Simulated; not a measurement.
Species: sum formula FeOFH (charge 0, quintet). The spin state was set by rule; other spins were not relaxed. SMILES: [OH][Fe][F]

Atoms: Fe1, F2, O3, H4. Bonds: Fe1-F2, Fe1-O3, O3-H4.

Optimised bond lengths (Å) and angles (degrees) at several levels: HF/def2-TZVP with the program; SVWN5/def2-TZVP with the program; r2SCAN/def2-TZVP with the program; PBE0/def2-TZVP with the program; wB97X-V/def2-TZVP with the program.

```json
[
 {"coordinate": "Fe1-F2", "HF/def2-TZVP": "[?]", "SVWN5/def2-TZVP": "1.728", "r2SCAN/def2-TZVP": "1.754", "PBE0/def2-TZVP": "1.763", "wB97X-V/def2-TZVP": "1.768"},
 {"coordinate": "Fe1-O3", "HF/def2-TZVP": "[?]", "SVWN5/def2-TZVP": "1.735", "r2SCAN/def2-TZVP": "1.767", "PBE0/def2-TZVP": "1.774", "wB97X-V/def2-TZVP": "1.776"},
 {"coordinate": "O3-H4", "HF/def2-TZVP": "[?]", "SVWN5/def2-TZVP": "0.969", "r2SCAN/def2-TZVP": "0.959", "PBE0/def2-TZVP": "0.955", "wB97X-V/def2-TZVP": "0.956"},
 {"coordinate": "F2-Fe1-O3", "HF/def2-TZVP": "[?]", "SVWN5/def2-TZVP": "179.2", "r2SCAN/def2-TZVP": "177.9", "PBE0/def2-TZVP": "177.8", "wB97X-V/def2-TZVP": "178.3"},
 {"coordinate": "Fe1-O3-H4", "HF/def2-TZVP": "[?]", "SVWN5/def2-TZVP": "131.5", "r2SCAN/def2-TZVP": "128.4", "PBE0/def2-TZVP": "129.8", "wB97X-V/def2-TZVP": "132.8"}
]
```

Some entries are withheld; supply them.


- Fe1-F2, HF/def2-TZVP: 1.802
- Fe1-O3, HF/def2-TZVP: 1.821
- O3-H4, HF/def2-TZVP: 0.935
- F2-Fe1-O3, HF/def2-TZVP: 177.7
- Fe1-O3-H4, HF/def2-TZVP: 137.3
